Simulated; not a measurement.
`CB(F)[SiH2]F` and `CB(F)[SiH3]` differ in one atom or group.

PBE0-D4/def2-TZVP geometries, multiplicity 1. Each molecule was computed in one conformer, which needn't be the lowest.

| property | `CB(F)[SiH2]F` |
| --- | --- |
| HOMO energy (ωB97M-V/def2-TZVPP) / eV | -10.20 |
| HOMO energy (PBE0/def2-TZVPP) / eV | -8.02 |
| LUMO energy (PBE/def2-TZVPP) / eV | -2.34 |
| LUMO energy (ωB97M-V/def2-TZVPP) / eV | 0.64 |
| LUMO energy (PBE0/def2-TZVPP) / eV | -1.38 |
| HOMO–LUMO gap (ωB97M-V/def2-TZVPP) / eV | 10.84 |

Task: Give the same properties after the change, and the shifts. (Best estimate.)

Result: Computed: 
```tsv
property	`CB(F)[SiH3]`	shift
HOMO energy (ωB97M-V/def2-TZVPP) / eV	-10.12	0.08
HOMO energy (PBE0/def2-TZVPP) / eV	-7.95	0.07
LUMO energy (PBE/def2-TZVPP) / eV	-2.19	0.15
LUMO energy (ωB97M-V/def2-TZVPP) / eV	0.79	0.15
LUMO energy (PBE0/def2-TZVPP) / eV	-1.22	0.16
HOMO–LUMO gap (ωB97M-V/def2-TZVPP) / eV	10.91	0.07
```

With PBE0 the HOMO rises by 0.07 eV and the LUMO rises by 0.16 eV, so the gap widens by about 0.09 eV. PBE moves the HOMO by 0.02 eV and ωB97M-V by 0.08 eV.

Positive LUMOs are unbound, so they and the gaps depend on the basis.

Wall-clock times of runs on species here (10 atoms): PBE0-D4/def2-TZVPP single point (2 runs), 1.8 to 3.4 s each on 2 to 4 threads; PBE0-D4/def2-TZVP vibrational analysis, 2.4 min on 2 threads. The processor was Intel Xeon Platinum 8488C (where recorded). Some hosts were shared, and the program was a development build.
